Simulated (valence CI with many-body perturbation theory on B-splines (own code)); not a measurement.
**Cf XLIX: M1 decay**

Calculated by configuration interaction combined with many-body perturbation theory (CI+MBPT): four valence electrons over a frozen Dirac-Fock core [Kr] 4d10, radial functions for each j: 8 s, 8 p, 9 d, 9 f, 6 g, 3 h, 2 i, with the one-electron correlation potential Σ1, the two-electron term Σ2, the three-electron term Σ3, Breit, model QED; selected CI, second order for the rest, scaled by the run's own slope (own B-spline code, finite nucleus).

The last digits are not significant, and no measured levels were compared; by estimate large intervals hold to a few tenths of a per cent, small ones and those within an open d or f shell to about a per cent. Core correlation moves these levels by up to 11000 cm⁻¹, and in measured spectra 5 to 20 % of such shifts remained as error; rates that hang on mixing are uncertain with them. Only levels of the ground parity were solved; by the run's estimate the other parity begins above the list, which can be wrong where configurations are misplaced.

Lines 51 to 100 of 120 in falling wavelength, among levels below 523550 cm⁻¹, chosen from the decays that carry over 1 % of a level's rate. Wavelengths and rates use the calculated energies. S is in atomic units (e²a₀⁴ for E2 and M2, e²a₀⁶ for E3), for M1 in squared Bohr magnetons. Weak lines are less certain than strong ones. Lines between different terms over intervals too small for the method are left out, as are lines whose strength nearly cancels. Where a level lies close to another of its J and parity, the split of strength between their lines is uncertain.

Levels are named by their leading jj configuration (3d3/2^4 stands for four electrons in 3d with j = 3/2), which in mixed levels can hold well under half, so a name can repeat and another be missing. Letters in brackets count levels of one name in rising energy.

| λ vac (Å) | Upper | Lower | Type | A (s⁻¹) | S (a.u.) |
| --- | --- | --- | --- | --- | --- |
| 710.3 | (4f5/2^2 4f7/2^2) J=4 [a] | (4f5/2^3 4f7/2) J=3 [b] | M1 | 4.10e+03 | 4.90e-01 |
| 709.4 | (4f5/2^2 4f7/2^2) J=3 [a] | (4f5/2^3 4f7/2) J=2 [b] | M1 | 8.05e+03 | 7.46e-01 |
| 701.2 | (4f5/2^3 4f7/2) J=2 [a] | (4f5/2^4) J=2 | M1 | 3.95e+04 | 2.52e+00 |
| 696.4 | (4f5/2^2 4f7/2^2) J=7 [a] | (4f5/2^3 4f7/2) J=6 [a] | M1 | 5.77e+04 | 1.08e+01 |
| 693.1 | (4f5/2^2 4f7/2^2) J=4 [b] | (4f5/2^3 4f7/2) J=5 [b] | M1 | 8.10e+03 | 9.00e-01 |
| 684.8 | (4f5/2^2 4f7/2^2) J=8 [a] | (4f5/2^3 4f7/2) J=7 | M1 | 2.56e+04 | 5.19e+00 |
| 672.9 | (4f5/2^2 4f7/2^2) J=2 [a] | (4f5/2^3 4f7/2) J=3 [b] | M1 | 2.77e+04 | 1.56e+00 |
| 672.3 | (4f5/2^3 4f7/2) J=3 [b] | (4f5/2^4) J=2 | M1 | 8.87e+04 | 6.99e+00 |
| 666.2 | (4f5/2^2 4f7/2^2) J=1 [a] | (4f5/2^3 4f7/2) J=2 [b] | M1 | 4.79e+04 | 1.57e+00 |
| 665.7 | (4f5/2^2 4f7/2^2) J=4 [a] | (4f5/2^3 4f7/2) J=3 [a] | M1 | 3.98e+04 | 3.92e+00 |
| 662.5 | (4f5/2^2 4f7/2^2) J=5 [b] | (4f5/2^3 4f7/2) J=5 [b] | M1 | 3.32e+04 | 3.93e+00 |
| 660.6 | (4f5/2^2 4f7/2^2) J=3 [a] | (4f5/2^3 4f7/2) J=3 [b] | M1 | 2.32e+03 | 1.73e-01 |
| 652.3 | (4f5/2^3 4f7/2) J=5 [c] | (4f5/2^3 4f7/2) J=4 [a] | M1 | 4.01e+03 | 4.54e-01 |
| 650.4 | (4f5/2^2 4f7/2^2) J=6 [b] | (4f5/2^3 4f7/2) J=5 [b] | M1 | 2.63e+04 | 3.49e+00 |
| 645.5 | (4f5/2^2 4f7/2^2) J=2 [b] | (4f5/2^3 4f7/2) J=2 [b] | M1 | 6.86e+04 | 3.42e+00 |
| 634.9 | (4f5/2^2 4f7/2^2) J=3 [a] | (4f5/2^3 4f7/2) J=2 [a] | M1 | 7.38e+04 | 4.90e+00 |
| 633.9 | (4f5/2^3 4f7/2) J=3 [c] | (4f5/2^3 4f7/2) J=4 [a] | M1 | 3.53e+02 | 2.34e-02 |
| 632.7 | (4f5/2^2 4f7/2^2) J=2 [a] | (4f5/2^3 4f7/2) J=3 [a] | M1 | 2.73e+04 | 1.28e+00 |
| 628.6 | (4f5/2^3 4f7/2) J=4 [c] | (4f5/2^3 4f7/2) J=5 [a] | M1 | 3.14e+02 | 2.60e-02 |
| 628.3 | (4f5/2^3 4f7/2) J=2 [b] | (4f5/2^4) J=2 | M1 | 1.52e+04 | 7.00e-01 |
| 621.8 | (4f5/2^2 4f7/2^2) J=3 [a] | (4f5/2^3 4f7/2) J=3 [a] | M1 | 4.27e+04 | 2.66e+00 |
| 617.5 | (4f5/2^2 4f7/2^2) J=6 [a] | (4f5/2^3 4f7/2) J=5 [a] | M1 | 1.24e+05 | 1.41e+01 |
| 608.5 | (4f5/2^3 4f7/2) J=4 [a] | (4f5/2^4) J=4 | M1 | 7.60e+04 | 5.71e+00 |
| 604.9 | (4f5/2^2 4f7/2^2) J=2 [b] | (4f5/2^3 4f7/2) J=3 [b] | M1 | 1.25e+04 | 5.13e-01 |
| 600.8 | (4f5/2^2 4f7/2^2) J=5 [a] | (4f5/2^3 4f7/2) J=6 [a] | M1 | 4.85e+03 | 4.29e-01 |
| 592.1 | (4f5/2^3 4f7/2) J=6 [b] | (4f5/2^3 4f7/2) J=5 [a] | M1 | 3.76e+04 | 3.76e+00 |
| 583.2 | (4f5/2^2 4f7/2^2) J=2 [b] | (4f5/2^3 4f7/2) J=2 [a] | M1 | 3.30e+04 | 1.21e+00 |
| 582.5 | (4f5/2^2 4f7/2^2) J=2 [a] | (4f5/2^3 4f7/2) J=1 [a] | M1 | 9.11e+04 | 3.34e+00 |
| 579.4 | (4f5/2^2 4f7/2^2) J=2 [c] | (4f5/2^3 4f7/2) J=2 [b] | M1 | 1.04e+04 | 3.74e-01 |
| 578.4 | (4f5/2^2 4f7/2^2) J=9 | (4f5/2^3 4f7/2) J=8 | M1 | 6.32e+04 | 8.61e+00 |
| 575.7 | (4f5/2^2 4f7/2^2) J=4 [b] | (4f5/2^3 4f7/2) J=3 [b] | M1 | 2.30e+04 | 1.46e+00 |
| 573.5 | (4f5/2^2 4f7/2^2) J=4 [a] | (4f5/2^3 4f7/2) J=4 [a] | M1 | 1.06e+05 | 6.66e+00 |
| 558.2 | (4f5/2^2 4f7/2^2) J=5 [a] | (4f5/2^3 4f7/2) J=4 [a] | M1 | 8.27e+04 | 5.87e+00 |
| 549.3 | (4f5/2^2 4f7/2^2) J=8 [b] | (4f5/2^3 4f7/2) J=7 | M1 | 3.16e+04 | 3.30e+00 |
| 546.8 | (4f5/2^3 4f7/2) J=5 [c] | (4f5/2^3 4f7/2) J=5 [a] | M1 | 2.65e+03 | 1.77e-01 |
| 546.4 | (4f5/2^2 4f7/2^2) J=2 [c] | (4f5/2^3 4f7/2) J=3 [b] | M1 | 3.00e+04 | 9.06e-01 |
| 546.0 | (4f5/2^2 4f7/2^2) J=4 [b] | (4f5/2^3 4f7/2) J=3 [a] | M1 | 2.77e+04 | 1.51e+00 |
| 544.7 | (4f5/2^2 4f7/2^2) J=1 [a] | (4f5/2^3 4f7/2) J=1 [a] | M1 | 5.03e+04 | 9.05e-01 |
| 543.6 | (4f5/2^2 4f7/2^2) J=3 [b] | (4f5/2^3 4f7/2) J=2 [b] | M1 | 1.07e+04 | 4.48e-01 |
| 540.7 | (4f5/2^2 4f7/2^2) J=3 [a] | (4f5/2^3 4f7/2) J=4 [a] | M1 | 5.49e+03 | 2.25e-01 |
| 530.6 | (4f5/2^3 4f7/2) J=3 [a] | (4f5/2^4) J=4 | M1 | 2.64e+04 | 1.02e+00 |
| 528.7 | (4f5/2^2 4f7/2^2) J=2 [c] | (4f5/2^3 4f7/2) J=2 [a] | M1 | 4.44e+04 | 1.22e+00 |
| 519.6 | (4f5/2^2 4f7/2^2) J=2 [c] | (4f5/2^3 4f7/2) J=3 [a] | M1 | 3.93e+04 | 1.02e+00 |
| 514.5 | (4f5/2^2 4f7/2^2) J=3 [b] | (4f5/2^3 4f7/2) J=3 [b] | M1 | 9.49e+03 | 3.35e-01 |
| 512.9 | (4f5/2^2 4f7/2^2) J=6 [b] | (4f5/2^3 4f7/2) J=7 | M1 | 8.69e+02 | 5.65e-02 |
| 509.5 | (4f5/2^2 4f7/2^2) J=4 [c] | (4f5/2^3 4f7/2) J=3 [b] | M1 | 1.06e+05 | 4.66e+00 |
| 505.3 | (4f5/2^3 4f7/2) J=3 [b] | (4f5/2^4) J=4 | M1 | 6.12e+03 | 2.05e-01 |
| 501.0 | (4f5/2^2 4f7/2^2) J=7 [b] | (4f5/2^3 4f7/2) J=8 | M1 | 2.09e+04 | 1.46e+00 |
| 498.7 | (4f5/2^2 4f7/2^2) J=3 [b] | (4f5/2^3 4f7/2) J=2 [a] | M1 | 1.24e+04 | 4.00e-01 |
| 496.9 | (4f5/2^2 4f7/2^2) J=5 [b] | (4f5/2^3 4f7/2) J=6 [a] | M1 | 2.65e+04 | 1.32e+00 |

Run time: the calculation behind this took 3.6 min of wall time on one thread of Intel Xeon at 2.3 GHz. The host was shared with other jobs, which can slow a run.
